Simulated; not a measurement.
A nudged elastic band was laid between two geometries of CH5N + ClH5Si2 (15 atoms, charge 0, multiplicity 1).

Level of theory: RKS revPBE-D4/6-31G* in the program.

```yaml
movable_images: 7
climbing_image: yes
spring: 5.0 eV/Å²
optimiser: quadratic models (default)
start_path: through a guess of the saddle point
force_threshold: 0.05 eV/Å
iteration_limit: 60
end_points: relaxed
```

Image 0:

```xyz
15
Properties=species:S:1:pos:R:3
Si -1.160 -1.085 1.327
Cl 0.480 -1.330 2.639
H -1.016 -2.084 0.218
H -2.341 -1.520 2.154
Si -1.336 1.115 0.552
H 1.755 0.417 0.297
N 1.145 -0.179 -0.273
C 1.294 0.161 -1.702
H -2.617 1.752 1.041
H -0.213 1.971 1.056
H -1.394 1.147 -0.946
H 1.480 -1.135 -0.112
H 1.003 1.213 -1.854
H 2.318 0.020 -2.105
H 0.601 -0.464 -2.291
```

Image 8:

```xyz
15
Properties=species:S:1:pos:R:3
Si -0.948 -0.872 0.179
Cl 1.294 0.871 2.129
H -1.489 -1.415 -1.115
H -1.164 -1.889 1.255
Si -1.631 1.323 0.677
H 1.244 -0.249 0.852
N 0.901 -0.890 -0.072
C 1.408 -0.219 -1.303
H -1.784 1.546 2.141
H -0.739 2.309 -0.005
H -2.993 1.439 0.030
H 1.293 -1.837 0.021
H 1.088 0.833 -1.271
H 2.508 -0.248 -1.308
H 1.013 -0.702 -2.211
```

(1) What changes between the two ends?

(2) Give the energies along the band, and the barrier.

(3) What is the geometry of the highest image?

The band took 28 iterations and roughly 16 core-minutes.

Results:

(1) Bonds broken: Si1–Cl2. Bonds formed: Si1–N7. CH5N + ClH5Si2 becomes CH10NSi2 + Cl.

(2) It converged. The highest image is number 6 of 0 to 8, 34.1 kJ/mol above the first end and 2.2 kJ/mol above the last; the last end lies 31.9 kJ/mol above the first. Beside the main top the profile has a ripple of under 15 meV (maxima at images 1, 6), which may be a very shallow well or noise. A vibrational analysis at the climbing image gives one clearly imaginary mode, 85i cm⁻¹: a first-order saddle point. The orbitals stay closed-shell, which can raise the energy where a bond breaks towards radicals; this wasn't checked here.

```tsv
image	path coordinate (Å)	energy (kJ/mol)	Si1–Cl2 (Å)	Si1–N7 (Å)
0	0.00	0.0	2.11	2.95
1	1.34	1.2	2.12	3.13
2	2.68	0.7	2.12	2.70
3	4.02	1.4	2.13	2.48
4	5.36	22.4	2.22	2.21
5	6.70	33.6	2.46	2.00
6	8.04	34.1	2.83	1.92
7	8.77	32.5	3.20	1.89
8	9.50	31.9	3.44	1.87
```

(3) 
```xyz
15
Properties=species:S:1:pos:R:3
Si -0.793 -0.833 0.456
Cl 0.887 0.588 2.239
H -1.346 -1.576 -0.751
H -0.928 -1.785 1.595
Si -1.687 1.324 0.550
H 1.523 -0.607 0.739
N 1.032 -0.958 -0.140
C 1.373 -0.060 -1.285
H -2.053 1.680 1.951
H -0.716 2.294 -0.047
H -2.935 1.374 -0.304
H 1.281 -1.936 -0.348
H 1.259 0.974 -0.929
H 2.414 -0.228 -1.601
H 0.689 -0.252 -2.124
```

Run time: 8.4 min on 2 threads of Arm Neoverse V2, with other jobs on the host, peak memory 0.16 GiB.
